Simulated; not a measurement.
No II, configuration [Rn] 5f14 7p1 (not the ground configuration). All-electron calculation, Dirac Kohn-Sham, PBE, spin-unpolarised, spherical densities, point nucleus; open shells fill j = l - 1/2 first. Program: a radial shooting solver on a logarithmic mesh with Libxc functionals. Some entries of the table are withheld. Estimate them.

orbital  occ.  eigenvalue (hartree)  <1/r> (bohr^-1)
1s1/2       2             -5512.670            151.4
2s1/2       2             -1072.501            39.23
2p1/2       2             -1036.629            38.99
2p3/2       4             -797.7621            25.71
3s1/2       2             -279.3189            14.02
3p1/2       2             -263.1890            13.87
3p3/2       4             -206.6650            10.34
3d3/2       4             -182.5578            10.24
3d5/2       6             -171.9020            9.621
4s1/2       2             -75.33887            5.998
4p1/2       2             -67.89161            5.870
4p3/2       4             -52.41066            4.662
4d3/2       4             -41.03572            4.491
4d5/2       6             -38.32826            4.271
4f5/2       6             -23.33874            4.038
4f7/2       8             -22.57779            3.956
5s1/2       2             -17.61167            2.728
5p1/2       2             -14.51809            2.609
5p3/2       4             -10.44382            2.142
5d3/2       4              -6.01546              (1)
5d5/2       6              -5.41973              (2)
6s1/2       2              -2.64261            1.123
6p1/2       2              -1.72431           0.9925
6p3/2       4              -1.11486           0.7853
5f5/2       6                   (3)            1.304
5f7/2       8                   (4)            1.256
7p1/2       1              -0.24829           0.2916
7p3/2       0              -0.20239           0.2462

Answer. 
(1) 5d3/2 <1/r> (bohr^-1): 1.923
(2) 5d5/2 <1/r> (bohr^-1): 1.832
(3) 5f5/2 eigenvalue (hartree): -0.55747
(4) 5f7/2 eigenvalue (hartree): -0.47163

Time and hardware: the calculation behind this took 0.34 s (wall time) on one thread (processor not recorded).
